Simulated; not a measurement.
Input (wB97M-V/def2-TZVPD):

Input:
```yaml
crystal:
  periodic: [false, false, false]
  atoms:
    - {symbol: Hg, position_ang: [-0.00000000, -0.00000000, -0.79628525]}
    - {symbol: Br, position_ang: [0.00000000, 0.00000000, 1.82008056]}
basis:
  gaussian:
    orbitals: def2-TZVPD
hamiltonian:
  xc: {name: wB97M-V}
magnetization: {spin_polarized: true, initial_magnetization: 1}
output: {forces: true}
```

End of the output:

```
integrals: 0.11 GiB planned
156 factors; integrals over basis functions are off by at most 8.8e-5 eV
mean field: 0.87 GiB planned
mean field evaluation 1: about -74216.1981 eV, gradient 1.0e1 eV
mean field evaluation 2: about -74216.6453 eV, gradient 1.0e1 eV
mean field evaluation 4: about -74217.0669 eV, gradient 5.0e-1 eV
mean field evaluation 8: about -74217.1113 eV, gradient 1.2e-1 eV
mean field evaluation 16: about -74217.1116 eV, gradient 2.6e-4 eV
mean field -74217.11162549 eV, -2727.4285460716 hartree, gradient 6.1e-5 eV, S^2 0.760324; 0 other end points of the search recorded, 0 dependent functions left out
the calculation of the forces begins
reference -74217.11168235 eV, -2727.4285481614 hartree; 28, 27 occupied and 75, 76 virtual orbitals, 743 factors
Total energy: -74217.11168235 eV, -2727.4285481614 hartree
Atom 0 at    -0.000000    -0.000000    -0.796285 Å, force    -0.000000    -0.000000     0.464052 eV/Å
Atom 1 at     0.000000     0.000000     1.820081 Å, force    -0.000000     0.000000    -0.464052 eV/Å
Dipole moment:    -0.000000    -0.000000    -0.656085 e Å
```
